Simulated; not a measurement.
A set of 12 reactions (substitution), with CCSD(T)/CBS values in kJ/mol:

```json
{"reaction": "`CCN` + `N[SiH](S)Cl` → `CN[SiH](S)Cl` + CH₃NH₂", "ΔE": "45.0"}
{"reaction": "`C[SiH2]OB[SiH3]` + `C[O][Mg][OH]` → `C[O][Mg][O]C` + `[SiH3]BO[SiH3]`", "ΔE": "108.7"}
{"reaction": "`CC(C)=N[SiH3]` + `CO[SiH](S)Cl` → `CO[SiH](Cl)SC` + `C/C=N\\[SiH3]`", "ΔE": "31.0"}
{"reaction": "`F[SiH2]C[SiH](F)F` + H–F → `FC[SiH](F)F` + `F[SiH3]`", "ΔE": "143.9"}
{"reaction": "`BOC(C)C` + `CCN` → `CCNC` + `BOCC`", "ΔE": "43.4"}
{"reaction": "`[CH3][Ge]([CH3])([OH])[F]` + `O[SiH2][SiH2]Cl` → `CO[SiH2][SiH2]Cl` + `[CH3][GeH]([OH])[F]`", "ΔE": "101.3"}
{"reaction": "`COB(N)O[SiH3]` + `CCCCN` → `CCCCNC` + `NB(O)O[SiH3]`", "ΔE": "-27.2"}
{"reaction": "`COCC=N` + HCl → `N=CCCl` + CH₃OH", "ΔE": "-14.5"}
{"reaction": "`C[CH2][Al]([Cl])[Br]` + `[NH2][SnH]([F])[Cl]` → `C[NH][SnH]([F])[Cl]` + `[CH3][Al]([Cl])[Br]`", "ΔE": "25.9"}
{"reaction": "`C[CH2][SbH][SH]` + `NC1(O)C=N1` → `CNC1(O)C=N1` + `[CH3][SbH][SH]`", "ΔE": "29.8"}
{"reaction": "`CC(C)(C)NN` + `CC(C)CO` → `CC(C)COC(C)(C)C` + `NN`", "ΔE": "13.3"}
{"reaction": "`C=CC[SiH3]` + `N[SiH2]F` → `F[SiH2]NC[SiH3]` + `C=C`", "ΔE": "65.7"}
```

Gas-phase electronic energies from the program, PBE0-D4/def2-TZVP geometries. CCSD(T)/CBS adds triple-zeta CCSD(T) − MP2 to the extrapolated MP2 energy (def2 sets, frozen cores). This one scheme is used for every species. Functionals use def2-TZVPP. B3LYP here is the variant with VWN-RPA as its local correlation; programs differ in this. Elements past krypton have def2 core potentials. For Br, Ge, Mg, Sb, Sn outer-core shells are correlated without core-valence functions, which leaves a few kJ/mol of doubt a bond. Scalar relativity is left out up to krypton. Each species was taken in one conformer, which may not be the lowest.

Problem. Give the mean, mean absolute and largest difference (level minus CCSD(T)/CBS, kJ/mol) for: PBE-D4, r2SCAN-D4, B3LYP-D4, ωB97X-V, ωB97M-V, B2PLYP, PBE, r2SCAN, PBE0, B3LYP, SCS-MP2/def2-TZVPP, CCSD(T)/def2-TZVPP, MP2/def2-QZVPP, SCS-MP2/def2-QZVPP. (Best estimate.)

Solution. The program gave:
```csv
level,mean,mean absolute,largest
PBE-D4,-2.9,3.1,-12.3
r2SCAN-D4,-0.9,2.1,-9.2
B3LYP-D4,-4.8,6.0,-18.1
ωB97X-V,-3.8,5.0,-16.9
ωB97M-V,-1.6,2.7,-9.9
B2PLYP,-3.2,4.0,-16.8
PBE,-3.5,4.2,-18.9
r2SCAN,-0.9,2.2,-11.0
PBE0,-2.2,3.2,-11.7
B3LYP,-5.8,6.8,-28.8
SCS-MP2/def2-TZVPP,-1.6,2.5,-7.8
CCSD(T)/def2-TZVPP,-0.8,2.2,-5.5
MP2/def2-QZVPP,2.6,3.7,10.2
SCS-MP2/def2-QZVPP,-1.2,1.7,-4.4
```

The largest T1 diagnostic in the set is 0.014, for `[SiH3]BO[SiH3]` (customary mark 0.02).

CCSD(T)/CBS is a level of theory with its own doubt, and the functionals carry their triple-zeta basis error, so these figures describe this set and don't rank the functionals.

Wall times of runs on species here (2 to 27 atoms): PBE-D4/def2-TZVPP single point (47 runs), 0.2 to 6 s each on 2 to 4 threads, plus one NVIDIA H100 GPU for 4 of the runs; wB97X-V/def2-TZVPP single point (47 runs), 0.4 to 18 s each on 2 to 4 threads, plus one NVIDIA H100 GPU for 4 of the runs; wB97M-V/def2-TZVPP single point (47 runs), 0.55 to 25 s each on 2 to 4 threads, plus one NVIDIA H100 GPU for 4 of the runs; PBE0-D4/def2-TZVP vibrational analysis (34 runs), 1.2 s to 5.9 min each on 2 to 4 threads, plus one NVIDIA H100 GPU for 2 of the runs. They ran on various AMD EPYC, Arm Neoverse and Intel Xeon processors (where recorded). Some hosts and some GPUs were shared, so the times are rough. The program was a development build.
